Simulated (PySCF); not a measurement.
Someone meant to run M062X/6-311G** (PySCF) on OSi, charge -1, doublet, geometry from GFN2-xTB (a state made from the parent by changing its charge; the spin is typed, not shown lowest) (in this run its highest filled SCF level lies above zero, so its values depend strongly on the basis, on diffuse functions most of all).

Here is a job for PySCF.
```python
from pyscf import gto, scf, dft

mol = gto.Mole()
mol.atom = '''
Si   -0.00000000   -0.00000000   -0.57598092
O     0.00000000    0.00000000   -0.33838879
'''
mol.basis = '6-311g**'
mol.charge = -1
mol.spin = 1
mol.verbose = 4
mol.build()

mf = dft.UKS(mol)
mf.xc = 'm062x'
mf.kernel()
mf.analyze()
```

The log (banner, timings and long lists left out):

```
PySCF version 2.14.0

[INPUT] verbose = 4
[INPUT] num. atoms = 2
[INPUT] num. electrons = 23
[INPUT] charge = -1
[INPUT] spin (= nelec alpha-beta = 2S) = 1
[INPUT] symmetry False subgroup None
[INPUT] Mole.unit = angstrom
[INPUT] Symbol           X                Y                Z      unit          X                Y                Z       unit  Magmom
[...]
nuclear repulsion = 249.452065702008
number of shells = 20
number of NR pGTOs = 76
number of NR cGTOs = 44
basis = 6-311g**
ecp = {}

******** <class 'pyscf.dft.uks.UKS'> ********
method = UKS
initial guess = minao
damping factor = 0
level_shift factor = 0
DIIS = <class 'pyscf.scf.diis.CDIIS'>
diis_start_cycle = 1
diis_space = 8
diis_damp = 0
SCF conv_tol = 1e-09
SCF conv_tol_grad = None
SCF max_cycles = 50
direct_scf = True
direct_scf_tol = 1e-13
number electrons alpha = 12  beta = 11
XC library pyscf.dft.libxc version 7.1.2
    S. Lehtola, C. Steigemann, M. J. T. Oliveira, and M. A. L. Marques,  SoftwareX 7, 1–5 (2018)
XC functionals = m062x
    Y. Zhao and D. G. Truhlar,  Theor. Chem. Acc. 120, 215 (2008)
    Y. Zhao and D. G. Truhlar,  Theor. Chem. Acc. 120, 215 (2008)
radial grids:
    Treutler-Ahlrichs [JCP 102, 346 (1995); DOI:10.1063/1.469408] (M4) radial grids

becke partition: Becke, JCP 88, 2547 (1988); DOI:10.1063/1.454033
pruning grids: <function nwchem_prune>
grids dens level: 3
symmetrized grids: False
atomic radii adjust function: <function treutler_atomic_radii_adjust>
small_rho_cutoff = 0
Set gradient conv threshold to 3.16228e-05
tot grids = 33264
init E= -328.635098650183

cycle= 1 E= -290.455674469617  delta_E= 38.2  |g|= 3.06  |ddm|= 10.8
cycle= 2 E= -286.432373533589  delta_E= 4.02  |g|= 3.64  |ddm|= 1.03e+03
cycle= 3 E= -291.565316924161  delta_E= -5.13  |g|= 1.09  |ddm|= 1.01e+03
cycle= 4 E= -292.033570432974  delta_E= -0.468  |g|= 0.297  |ddm|= 6.02
cycle= 5 E= -292.057044965711  delta_E= -0.0235  |g|= 0.0763  |ddm|= 2.52
cycle= 6 E= -292.058873965068  delta_E= -0.00183  |g|= 0.0272  |ddm|= 0.877
cycle= 7 E= -292.059321458929  delta_E= -0.000447  |g|= 0.00537  |ddm|= 0.22
cycle= 8 E= -292.059390807878  delta_E= -6.93e-05  |g|= 0.00256  |ddm|= 0.15
cycle= 9 E= -292.059429707862  delta_E= -3.89e-05  |g|= 0.00164  |ddm|= 0.106
cycle= 10 E= -292.059461433336  delta_E= -3.17e-05  |g|= 0.00118  |ddm|= 0.169
cycle= 11 E= -292.059467031046  delta_E= -5.6e-06  |g|= 0.000196  |ddm|= 0.0738
cycle= 12 E= -292.059467252348  delta_E= -2.21e-07  |g|= 5.84e-05  |ddm|= 0.0178
[...]
converged SCF energy = -292.059467277665  <S^2> = 0.79074345  2S+1 = 2.0403367
Total Energy =                        -292.059467277664794
[...]
**** MO energy ****
                             alpha | beta                alpha | beta
[...]
To work with the spin densities directly, `use mulliken_meta_spin()` only printing them here.

 ** Mulliken spin pop alpha/beta on meta-lowdin orthogonal AOs **
 ** Mulliken Spin Density (per AO)  **
spin_pop of  0 Si 1s       -0.00000
spin_pop of  0 Si 2s        0.00016
spin_pop of  0 Si 3s       -0.02275
spin_pop of  0 Si 4s       -0.00010
spin_pop of  0 Si 5s        0.00005
spin_pop of  0 Si 6s       -0.00013
spin_pop of  0 Si 2px       0.01870
spin_pop of  0 Si 2py       0.00578
spin_pop of  0 Si 2pz       0.00026
spin_pop of  0 Si 3px       0.51992
spin_pop of  0 Si 3py      -0.04632
spin_pop of  0 Si 3pz       0.00558
spin_pop of  0 Si 4px       0.04642
spin_pop of  0 Si 4py       0.02972
spin_pop of  0 Si 4pz       0.00084
spin_pop of  0 Si 5px       0.02787
spin_pop of  0 Si 5py      -0.01749
spin_pop of  0 Si 5pz       0.00013
spin_pop of  0 Si 6px       0.01789
spin_pop of  0 Si 6py      -0.00121
spin_pop of  0 Si 6pz       0.00028
spin_pop of  0 Si 3dxy      0.00000
spin_pop of  0 Si 3dyz      0.03054
spin_pop of  0 Si 3dz^2     0.00001
spin_pop of  0 Si 3dxz      0.07288
spin_pop of  0 Si 3dx2-y2    0.00012
spin_pop of  1 O 1s       -0.00020
spin_pop of  1 O 2s        0.00571
spin_pop of  1 O 3s        0.00005
spin_pop of  1 O 4s        0.00018
spin_pop of  1 O 2px       0.22632
spin_pop of  1 O 2py      -0.01726
spin_pop of  1 O 2pz       0.00794
spin_pop of  1 O 3px       0.00375
spin_pop of  1 O 3py      -0.00482
spin_pop of  1 O 3pz       0.00012
spin_pop of  1 O 4px       0.02203
spin_pop of  1 O 4py       0.01459
spin_pop of  1 O 4pz       0.00100
spin_pop of  1 O 3dxy      0.00000
spin_pop of  1 O 3dyz      0.01541
spin_pop of  1 O 3dz^2     0.00071
spin_pop of  1 O 3dxz      0.03530
spin_pop of  1 O 3dx2-y2    0.00003
 ** Mulliken Spin Density (per atom)  **
spin density of  0 Si =      0.68914
spin density of  1 O =      0.31086
 ** Mulliken pop alpha/beta on meta-lowdin orthogonal AOs **
 ** Mulliken pop       alpha | beta **
In total            12.00000 | 11.00000
 ** Mulliken atomic charges   ( Nelec_alpha | Nelec_beta ) **
charge of  0Si =     -0.79577  (     7.74246      7.05331 )
charge of  1O =     -0.20423  (     4.25754      3.94669 )

WARN: System has nonzero charge -1; the dipole moment is origin-dependent.
Location of origin: [0. 0. 0.]

Dipole moment(X, Y, Z, Debye):  0.00000,  0.00000,  5.55986
```

Task: What went wrong, and how is it mended?

Result: Atom 2 was placed far too close to atom 1. The run ends without an error, but with the wrong result: -292.05947 Eh against -364.67775 Eh for the correct input (72.62 Eh). Signs: nuclear repulsion 249.45 Eh in place of 37.42 Eh; <S^2> 0.79 in place of 0.75. Mend: move it back to a bonding distance.
```diff
-O     0.00000000    0.00000000   -0.33838879
+    O     0.00000000    0.00000000    1.00796661
 '''
```
